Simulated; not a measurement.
`NC(N)=CO` and `N/C([SiH3])=C\O` differ in one atom or group.

PBE0-D4/def2-TZVP geometries, multiplicity 1. Each molecule was computed in one conformer, which needn't be the lowest.

```
                                          property  `NC(N)=CO`
             HOMO–LUMO gap (B3LYP/def2-TZVPP) / eV        5.64
               HOMO–LUMO gap (PBE/def2-TZVPP) / eV        4.16
                LUMO energy (PBE0/def2-TZVPP) / eV        0.94
size of the dipole moment (ωB97M-V/def2-TZVPP) / D        0.94
               HOMO energy (B3LYP/def2-TZVPP) / eV       -5.07
               LUMO energy (B3LYP/def2-TZVPP) / eV        0.57
```

**Question.** Give the same properties after the change, and the shifts. (Estimate.)

**Answer.** The calculation gave: 
| property | `N/C([SiH3])=C\O` | shift |
| --- | --- | --- |
| HOMO–LUMO gap (B3LYP/def2-TZVPP) / eV | 6.61 | 0.97 |
| HOMO–LUMO gap (PBE/def2-TZVPP) / eV | 4.90 | 0.74 |
| LUMO energy (PBE0/def2-TZVPP) / eV | 0.34 | -0.60 |
| size of the dipole moment (ωB97M-V/def2-TZVPP) / D | 1.52 | 0.58 |
| HOMO energy (B3LYP/def2-TZVPP) / eV | -6.50 | -1.43 |
| LUMO energy (B3LYP/def2-TZVPP) / eV | 0.11 | -0.46 |

With PBE0 the HOMO falls by 1.46 eV and the LUMO falls by 0.60 eV, so the gap widens by about 0.86 eV. PBE moves the HOMO by -1.49 eV and ωB97M-V by -1.42 eV. Dipoles are sizes alone; their direction can turn.

B3LYP here is the variant with VWN-RPA as its local correlation; programs differ in this.

Positive LUMOs are unbound, so they and the gaps depend on the basis.

Wall times of runs on species here (11 to 12 atoms): PBE0-D4/def2-TZVPP single point (2 runs), 1.6 to 3.1 s each; wB97M-V/def2-TZVPP single point (2 runs), 6.5 to 12 s each; PBE0-D4/def2-TZVP relaxation (2 runs), 25 to 29 s each. They ran on 4 threads of Arm Neoverse V1 or Arm Neoverse V2. The hosts were shared, and the program was a development build.
